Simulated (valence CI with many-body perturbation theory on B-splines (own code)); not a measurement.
# Rf97+: fill in the table

Calculated by valence CI with perturbative core correlation (CI+MBPT): five valence electrons over a frozen Dirac-Fock core [He], a basis of 11 s, 11 p, 10 d, 8 f, 5 g, 2 h functions for each j, with the one-electron correlation potential Σ1 (screened to all orders), the two-electron term Σ2, the three-electron term Σ3, Breit, model QED; selected single and double excitations, second order for the rest, scaled by the run's own slope (own B-spline code, finite nucleus).

No measured spectrum was set against this ion. As an estimate, large intervals hold to a few tenths of a per cent, small ones and those within an open d or f shell to about a per cent. Among the levels kept, up to 6800 cm⁻¹ of a level comes from second order outside the variational space, and about a tenth of that is noise between levels of different J, which matters for small intervals.

| Level | E (eV) |
| --- | --- |
| (2s^2 2p1/2^2 2p3/2) J=3/2 | 0 |
| (2s^2 2p1/2 2p3/2^2) J=3/2 | ? |
| (2s^2 2p1/2 2p3/2^2) J=5/2 | 7416 |
| (2s^2 2p1/2 2p3/2^2) J=1/2 | ? |
| (2s 2p1/2^2 2p3/2^2) J=5/2 | 8003 |
| (2s 2p1/2^2 2p3/2^2) J=1/2 | 8181 |
| (2s 2p1/2^2 2p3/2^2) J=3/2 | ? |
| (2s^2 2p3/2^3) J=3/2 | 14956 |
| (2s 2p1/2 2p3/2^3) J=3/2 [a] | ? |
| (2s 2p1/2 2p3/2^3) J=5/2 | 15506 |
| (2s 2p1/2 2p3/2^3) J=3/2 [b] | 15637 |
| (2s 2p1/2 2p3/2^3) J=1/2 | 15637 |
| (2p1/2^2 2p3/2^3) J=3/2 | 16304 |
| (2s^2 2p1/2^2 3s) J=1/2 | 16837 |
| (2s^2 2p1/2^2 3p1/2) J=1/2 | ? |
| (2s^2 2p1/2^2 3p3/2) J=3/2 | 19218 |
| (2s^2 2p1/2^2 3d3/2) J=3/2 | ? |
| (2s^2 2p1/2^2 3d5/2) J=5/2 | 19831 |
| (2s 2p3/2^4) J=1/2 | 23107 |
| (2p1/2 2p3/2^4) J=1/2 | 23772 |

Levels are named by their leading jj configuration (3d3/2^4 stands for four electrons in 3d with j = 3/2), which in mixed levels can hold well under half, so a name can repeat and another be missing. Letters in brackets count levels of one name in rising energy.

Task: The levels stand in rising order. What does the calculation give for the missing energies?

Result: (2s^2 2p1/2 2p3/2^2) J=3/2 7400; (2s^2 2p1/2 2p3/2^2) J=1/2 7515; (2s 2p1/2^2 2p3/2^2) J=3/2 8184; (2s 2p1/2 2p3/2^3) J=3/2 [a] 15466; (2s^2 2p1/2^2 3p1/2) J=1/2 17021; (2s^2 2p1/2^2 3d3/2) J=3/2 19351.

Run time: the calculation behind this took 76 s of wall time on one thread of Intel Xeon 6975P-C (Granite Rapids). The host was shared with other jobs, which can slow a run.
